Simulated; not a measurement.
`O[SiH]1C[Se]1` + H₂ → `C1[SiH2][Se]1` + H₂O at 298.15 K and 1 bar (hydrogenolysis of the Si–O bond).

Isolated molecules relaxed with PBE0-D4/def2-TZVP; ΔE leaves out vibrations. CCSD(T)/CBS adds triple-zeta CCSD(T) − MP2 to the extrapolated MP2 energy (def2 sets, frozen cores). This one scheme is used for every species. For Se outer-core shells are correlated without core-valence functions, which leaves a few kJ/mol of doubt a bond. Scalar relativity is left out up to krypton. Each species was taken in one conformer, which may not be the lowest.

```json
{"species": "`O[SiH]1C[Se]1`", "CCSD(T)/CBS energy (Eh)": "-2805.46828", "H − E (kJ/mol)": "149.3", "S (J/(mol·K))": "325.5"}
{"species": "H₂", "CCSD(T)/CBS energy (Eh)": "-1.17544", "H − E (kJ/mol)": "35.1", "S (J/(mol·K))": "130.4"}
{"species": "`C1[SiH2][Se]1`", "CCSD(T)/CBS energy (Eh)": "-2730.23745", "H − E (kJ/mol)": "129.3", "S (J/(mol·K))": "289.9"}
{"species": "H₂O", "CCSD(T)/CBS energy (Eh)": "-76.37941", "H − E (kJ/mol)": "66.4", "S (J/(mol·K))": "188.7"}
```

H − E and S are ideal-gas, rigid-rotor, harmonic terms from PBE0-D4/def2-TZVP, for one conformer and one mirror image of each species. For small species the MP2-based limit differs from directly extrapolated CCSD(T) by up to some mEh (0.8 for H₂); such offsets cancel only in part. 1 Eh = 2625.50 kJ/mol, R = 8.31446 J/(mol·K).

Q: By hand: ΔE, ΔH, ΔS and ΔG.

A: ΔE = (-2730.23745) + (-76.37941) − (-2805.46828) − (-1.17544) = 0.02686 Eh = 70.5 kJ/mol. Δ(H − E) = 129.3 + 66.4 − 149.3 − 35.1 = 11.3, so ΔH = 81.8 kJ/mol. ΔS = 289.9 + 188.7 − 325.5 − 130.4 = 22.7 J/(mol·K). ΔG = 81.8 − 298.15 × (22.7)/1000 = 75.0 kJ/mol.

Q: By hand: the equilibrium constant, and the temperature at which ΔG would vanish if ΔH and ΔS stayed fixed.

A: log₁₀ K = −ΔG/(RT ln 10) = -13.1. ΔG = 0 at ΔH/ΔS = 3604 K, far beyond where these terms or the molecules hold.

ΔH outweighs TΔS. A doubt of 5 kJ/mol in ΔE shifts log₁₀ K by 0.9 here. Other conformers and mirror images would add mixing entropy, several J/(mol·K) or more a flexible species. These are equilibria of isolated gas molecules and say nothing of rates. Largest T1 diagnostic: 0.011 (customary marks: 0.02 for closed shells, 0.045 for open ones).

Wall-clock times of runs on species here (2 to 8 atoms): PBE0-D4/def2-TZVP relaxation (4 runs), 0.15 to 25 s each; PBE0-D4/def2-TZVP vibrational analysis (4 runs), 0.15 to 93 s each. They ran on 2 to 4 threads of Arm Neoverse V1 (where recorded). Some hosts were shared, and the program was a development build.
